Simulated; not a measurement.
Program: an electronic-structure code.

Input:

```yaml
accuracy: low
crystal:
  lattice:
    - [8.78762, 0.0, 0.0]
    - [0.0, 8.78762, 0.0]
    - [0.0, 0.0, 8.78762]
  atoms:
    - { symbol: C, position: [1.03130391, 0.33282202, 0.55498896] }
    - { symbol: C, position: [0.95067046, 0.37375811, 0.70293929] }
    - { symbol: "N", position: [0.90321649, 0.43913489, 0.79962993] }
    - { symbol: H, position: [0.98230555, 0.25399713, 0.48280798] }
    - { symbol: H, position: [0.98119444, 0.44032699, 0.50977422] }
    - { symbol: H, position: [1.14579055, 0.33951849, 0.57580902] }
    - { symbol: C, position: [0.49019296, 0.08019615, 0.38951112] }
    - { symbol: C, position: [0.45517165, 0.18861081, 0.27932493] }
    - { symbol: "N", position: [0.42387892, 0.28535665, 0.19563763] }
    - { symbol: H, position: [0.45310045, 0.10367462, 0.49294806] }
    - { symbol: H, position: [0.4601187, -0.02564973, 0.33441402] }
    - { symbol: H, position: [0.6202943, 0.07592131, 0.40834755] }
    - { symbol: C, position: [0.62733413, 0.80299749, 0.98723525] }
    - { symbol: C, position: [0.53818871, 0.81138145, 0.85814717] }
    - { symbol: "N", position: [0.47105709, 0.82660752, 0.74598534] }
    - { symbol: H, position: [0.64639283, 0.68121567, 1.03183039] }
    - { symbol: H, position: [0.74039979, 0.84354402, 0.95250456] }
    - { symbol: H, position: [0.5959546, 0.89275827, 1.06873416] }
    - { symbol: C, position: [0.21197778, 0.66976012, 0.91913118] }
    - { symbol: C, position: [0.09386128, 0.72711131, 1.03065662] }
    - { symbol: "N", position: [0.01928214, 0.7420723, 1.13902336] }
    - { symbol: H, position: [0.21741974, 0.7112794, 0.80120948] }
    - { symbol: H, position: [0.32462244, 0.70738101, 0.9732591] }
    - { symbol: H, position: [0.23147354, 0.55066215, 0.9378549] }
    - { symbol: C, position: [1.02643191, 0.78084951, 0.47004112] }
    - { symbol: C, position: [0.92405381, 0.91516433, 0.47189303] }
    - { symbol: "N", position: [0.83328365, 1.01867399, 0.47751073] }
    - { symbol: H, position: [0.9978503, 0.712859, 0.35934827] }
    - { symbol: H, position: [1.14802942, 0.80490276, 0.48778497] }
    - { symbol: H, position: [0.97271012, 0.70992457, 0.55986796] }
    - { symbol: C, position: [0.53352745, 0.35837909, 0.89039193] }
    - { symbol: C, position: [0.46754343, 0.35418055, 0.73416869] }
    - { symbol: "N", position: [0.41113556, 0.3606983, 0.61318028] }
    - { symbol: H, position: [0.52480894, 0.24189275, 0.94341524] }
    - { symbol: H, position: [0.63429435, 0.40931924, 0.87160275] }
    - { symbol: H, position: [0.45106802, 0.43888173, 0.94236535] }
basis:
  ecutwfc: 420.0
kpoints:
  mp_grid: { grid: [1, 1, 1] }
hamiltonian:
  xc: pbesol
scf:
  occupations: { method: fermi_dirac, width: 0.02 }
  lower_state_search: "off"
  max_iter: 63
md:
  timestep: 0.75
  n_steps: 25
  ensemble: nvt_langevin
  temperature: 30000.0
  initial_velocities: maxwell_boltzmann
  seed: 143518
  friction: 0.05
```

Run as:

```bash
$ dft run input.yaml --threads 1 --pin off --max-ram 3072MiB --backend cpu --events-out ev --progress --plain --runs-dir out
```

Is this a sound run?

The starting temperature is far beyond what bonds survive. The program accepted the input, but its numbers aren't properties of this system. The run went to its last step.

```
md step     0: t =     0.00 fs  T = 29166.7 K  F+E_penalty+E_count = -5507.95430183 eV  E_kin = 135.722999 eV  (9 SCF iters)
md step     1: t =     0.75 fs  T = 28791.6 K  F+E_penalty+E_count = -5499.98041919 eV  E_kin = 133.977546 eV  (11 SCF iters)
md step     2: t =     1.50 fs  T = 26749.7 K  F+E_penalty+E_count = -5487.31780560 eV  E_kin = 124.476005 eV  (11 SCF iters)
md step     3: t =     2.25 fs  T = 26763.3 K  F+E_penalty+E_count = -5485.15424094 eV  E_kin = 124.539425 eV  (11 SCF iters)
md step     4: t =     3.00 fs  T = 25052.8 K  F+E_penalty+E_count = -5478.39709313 eV  E_kin = 116.579918 eV  (12 SCF iters)
md step     5: t =     3.75 fs  T = 23969.4 K  F+E_penalty+E_count = -5471.05803696 eV  E_kin = 111.538079 eV  (13 SCF iters)
md step     6: t =     4.50 fs  T = 25367.0 K  F+E_penalty+E_count = -5465.11032225 eV  E_kin = 118.041989 eV  (18 SCF iters)
md step     7: t =     5.25 fs  T = 24306.3 K  F+E_penalty+E_count = -5459.58753193 eV  E_kin = 113.106028 eV  (21 SCF iters)
md step     8: t =     6.00 fs  T = 23422.9 K  F+E_penalty+E_count = -5455.49654695 eV  E_kin = 108.995275 eV  (21 SCF iters)
md step     9: t =     6.75 fs  T = 23746.9 K  F+E_penalty+E_count = -5452.60780717 eV  E_kin = 110.502816 eV  (20 SCF iters)
md step    10: t =     7.50 fs  T = 22905.1 K  F+E_penalty+E_count = -5450.12555942 eV  E_kin = 106.585784 eV  (22 SCF iters)
md step    11: t =     8.25 fs  T = 24823.3 K  F+E_penalty+E_count = -5447.49367439 eV  E_kin = 115.511666 eV  (28 SCF iters)
md step    12: t =     9.00 fs  T = 25103.3 K  F+E_penalty+E_count = -5445.25836103 eV  E_kin = 116.814639 eV  (32 SCF iters)
md step    13: t =     9.75 fs  T = 24633.3 K  F+E_penalty+E_count = -5444.69388563 eV  E_kin = 114.627579 eV  (28 SCF iters)
md step    14: t =    10.50 fs  T = 23502.3 K  F+E_penalty+E_count = -5441.53224636 eV  E_kin = 109.364720 eV  (26 SCF iters)
md step    15: t =    11.25 fs  T = 25727.9 K  F+E_penalty+E_count = -5439.36974653 eV  E_kin = 119.721308 eV  (25 SCF iters)
md step    16: t =    12.00 fs  T = 27037.3 K  F+E_penalty+E_count = -5444.69476602 eV  E_kin = 125.814507 eV  (24 SCF iters)
md step    17: t =    12.75 fs  T = 26461.5 K  F+E_penalty+E_count = -5445.18524345 eV  E_kin = 123.134710 eV  (26 SCF iters)
md step    18: t =    13.50 fs  T = 25303.3 K  F+E_penalty+E_count = -5442.40299235 eV  E_kin = 117.745373 eV  (17 SCF iters)
md step    19: t =    14.25 fs  T = 22994.1 K  F+E_penalty+E_count = -5442.98940000 eV  E_kin = 106.999925 eV  (21 SCF iters)
md step    20: t =    15.00 fs  T = 23231.6 K  F+E_penalty+E_count = -5442.17174546 eV  E_kin = 108.104910 eV  (22 SCF iters)
md step    21: t =    15.75 fs  T = 22448.5 K  F+E_penalty+E_count = -5436.16535248 eV  E_kin = 104.460817 eV  (26 SCF iters)
md step    22: t =    16.50 fs  T = 20859.8 K  F+E_penalty+E_count = -5424.72275257 eV  E_kin = 97.068043 eV  (25 SCF iters)
md step    23: t =    17.25 fs  T = 24714.5 K  F+E_penalty+E_count = -5433.24765595 eV  E_kin = 115.005510 eV  (23 SCF iters)
md step    24: t =    18.00 fs  T = 24089.4 K  F+E_penalty+E_count = -5432.21375768 eV  E_kin = 112.096488 eV  (23 SCF iters)
md step    25: t =    18.75 fs  T = 24764.3 K  F+E_penalty+E_count = -5436.52757901 eV  E_kin = 115.237087 eV  (23 SCF iters)
```

Run time: a run of the PBEsol dynamics calculation behind this (36 atoms in its input) needed 2.8 min of wall time on one thread of Arm Neoverse V2. The host was shared with other jobs. The program was a development build.
